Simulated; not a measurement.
Excited configurations of Pa III: one electron is placed in a higher orbital outside [Rn] 5f2. The ground configuration is [Rn] 5f2 6d1. Calculated with a radial shooting solver on a logarithmic mesh with Libxc functionals: Dirac Kohn-Sham, PBEsol, spin-unpolarised, spherical densities, finite nucleus; open shells are shared between the two j in proportion to 2j + 1; Fermi nuclear charge, rms radius 5.6995 fm. Excitation = E - E(ground); binding = E(ion) - E, where the ion is the core of charge +3; n* = 3/sqrt(2 binding) in atomic units, and the quantum defect is n - n*. Eigenvalue and <r> are those of j = l + 1/2.

outer orbital  excitation (eV)  binding (eV)  quantum defect  eigenvalue (eV)
6f                      10.251         7.570           1.978           -6.055
7s                      -0.457        18.278           4.412          -15.370
7p                       4.257        13.564           3.995          -10.942
7d                       9.028         8.793           3.268           -7.294
7f                      12.785         5.036           2.069           -4.166

The Delta-SCF ionisation energy is 17.821 eV (NIST Atomic Spectra Database: 18.6 eV, semi-empirical). Self-interaction in the functional shifts the binding energies and quantum defects, so they are the method's values and not measured ones. Spin polarisation and multiplet splitting are left out, so open shells lie too high by an amount that depends on their filling. Sharing an open shell by 2j + 1 raises it above the true ground level by a part of the spin-orbit splitting, which enters the differences from NIST. A negative excitation energy means that this level of theory puts the configuration below the NIST ground configuration.

Beside tabulated values, note that spin-unpolarised runs miss the spin-polarisation part of the exchange energy of open shells.

Time and hardware: 7 timed runs behind this took 0.22 to 0.26 s of wall time each (median 0.23 s), on one thread (processor not recorded).
